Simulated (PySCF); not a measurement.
Gas-phase reaction: 2 Ge(CH3)4 ⇌ Ge2H6 + C4H6 (cyclic) + 4 CH3

Computed with PySCF and rigid-rotor harmonic-oscillator thermochemistry at 1 bar. † marks an energy on the PBE0/def2-TZVP geometry and frequencies; other levels use their own. MP2 freezes the core. 6-31G* has spherical d functions here. Open shells (unrestricted): CH3 (multiplicity 2); the rest are closed-shell singlets. B3LYP is the form with VWN-RPA correlation. Ge: all electrons, no relativistic terms. MP2 isn't extrapolated to the basis-set limit; its ΔH°(298 K) is 1100.3 kJ in def2-SVP and 1186.7 kJ in def2-TZVPP. The harmonic model lacks anharmonicity and excited electronic states, which grow with temperature; levels with a mode under 35 cm⁻¹ are left out. Internal rotation in Ge(CH3)4, Ge2H6 is treated as a harmonic vibration of one conformer, which makes the entropy rough.

| level | ΔE electronic, kJ | ΔH°(298 K), kJ | ΔS°(298 K), J/K | ΔG°(1400 K), kJ |
|---|---|---|---|---|
| B3LYP/6-31G* | 1121 | 1024 | 586 | 219 |
| B3LYP/def2-TZVP† | 1111 | 1020 | 585 | 220 |
| M06-2X/def2-TZVP† | 1252 | 1161 | 585 | 361 |
| MP2/def2-SVP† | 1191 | 1100 | 585 | 301 |
| PBE/def2-SVP | 1172 | 1082 | 585 | 282 |
| PBE0/def2-SVP† | 1175 | 1084 | 585 | 285 |
| PBE0/def2-TZVP | 1172 | 1081 | 585 | 281 |
| LDA/def2-TZVP† | 1364 | 1273 | 585 | 473 |
| ωB97X-V/def2-TZVP† | 1222 | 1131 | 585 | 332 |
ΔH° is lowest at B3LYP/def2-TZVP† and highest at LDA/def2-TZVP†. No reference value is set beside these.
